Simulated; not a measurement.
Reactions of BBrH$_{4}$OSi (`BO[SiH2]Br`).

Program: an electronic-structure code. Geometries: PBE0-D4/def2-TZVP. ΔE: electronic, gas phase. CCSD(T)/CBS adds triple-zeta CCSD(T) − MP2 to the extrapolated MP2 energy (def2 sets, frozen cores). This one scheme is used for every species. DFT in def2-TZVPP. For Br, Ge outer-core shells are correlated without core-valence functions, which leaves a few kJ/mol of doubt a bond. Scalar relativity is left out up to krypton. One conformer a species, not always the lowest.

```csv
reaction,CCSD(T)/CBS(def2) (eV)
`BO[SiH2]Br` + CH₃SH → `BO[SiH2]SC` + HBr,0.35
`BO[SiH2]Br` + H–F → `BO[SiH2]F` + HBr,?
`BO[SiH2]Br` + `[F][GeH3]` → `BO[SiH2][GeH2][F]` + HBr,1.00
`BO[SiH2]Br` + NH₃ → `BO[SiH2]N` + HBr,0.35
```

(1) Fill in the missing values. (Estimate.)

Largest T1 diagnostic: 0.013, for `BO[SiH2][GeH2][F]`.

Answers

(1) The program gave: `BO[SiH2]Br` + H–F → `BO[SiH2]F` + HBr: -0.49 eV.

Wall-clock times of runs on species here: CCSD(T)/def2-TZVPP single point (10 runs), 0.25 s to 6.1 min each. They ran on 2 to 4 threads of various AMD EPYC, Arm Neoverse and Intel Xeon processors (where recorded). Some shared hosts; development build.
